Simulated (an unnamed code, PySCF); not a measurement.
C$_{3}$H$_{9}$AlO$_{2}$ (SMILES C[CH2][Al]([OH])[O]C), singlet, geometry from GFN2-xTB (such geometries of metal compounds can be far from the true shape), with bond 8-3 at 1.4 times its length. Base run: CASSCF(2,2)/STO-3G (PySCF).

PySCF was given this input:
```python
from pyscf import gto, scf, mcscf
import numpy

mol = gto.M(
    atom='''
Al   -0.172406    0.248664    0.164887
C     1.677419   -0.406035   -0.284706
C     2.801955    0.460600    0.275200
H     1.771589   -0.475693   -1.371832
H     1.785223   -1.431173    0.080121
H     2.747598    0.511491    1.360103
H     2.735290    1.476036   -0.108213
H     4.166854   -0.107429   -0.109375
O    -0.338900    1.613706    1.067619
H    -0.461850    2.395401    1.584914
O    -1.411570   -0.671219   -0.429634
C    -2.459936   -1.444617   -0.925672
H    -2.296227   -2.497746   -0.681237
H    -3.409656   -1.125099   -0.488329
H    -2.520437   -1.340310   -2.012367
''',
    basis='sto-3g',
    charge=0,
    spin=0,
    verbose=4,
)

mf = scf.RHF(mol)
mf.kernel()
mc = mcscf.CASSCF(mf, 2, 2)
mc.fix_spin_(ss=0.0)
mc.kernel()
occ = numpy.linalg.eigvalsh(mc.fcisolver.make_rdm1(mc.ci, mc.ncas, mc.nelecas))[::-1]
ss = mc.fcisolver.spin_square(mc.ci, mc.ncas, mc.nelecas)[0]
print('natural occupations', occ.round(4), ' <S^2>', round(ss, 4))
```

Programs used: unnamed code, PySCF; a row that names a program was run with it.

The base run was repeated with changes; each row names its change, and settings that it needs were set with it.

```tsv
change	ΔE vs base (mEh)	natural occupations	<S^2> of the state	outcome
base	0.000	1.98 0.02	0.00	converged
code = unnamed; correction = SC-NEVPT2, all electrons	-266.1	-	-	converged
active space = 8 electrons, 8 orbitals	-	-	-	not converged
fix_spin_ = off	0.000	1.98 0.02	0.00	converged
state_average = 2 states	30.041	-	-	converged
code = unnamed	-26.302	-	-	converged
orbitals = fixed (CASCI); correction = SC-NEVPT2	-253.5	2.00 0.00	0.00	converged
conv_tol = 1e-5	0.000	1.98 0.02	0.00	converged
start = MP2 natural orbitals	-26.322	1.91 0.09	0.00	converged
active space = 6 electrons, 8 orbitals	-	-	-	not converged
active space = 4 electrons, 4 orbitals	-42.666	1.98 1.91 0.09 0.02	0.00	converged
```

Active orbitals are taken around the Fermi level unless the row says otherwise; CASSCF can end in different local minima, and two programs can end on different orbitals. State-averaged rows give the lowest state.
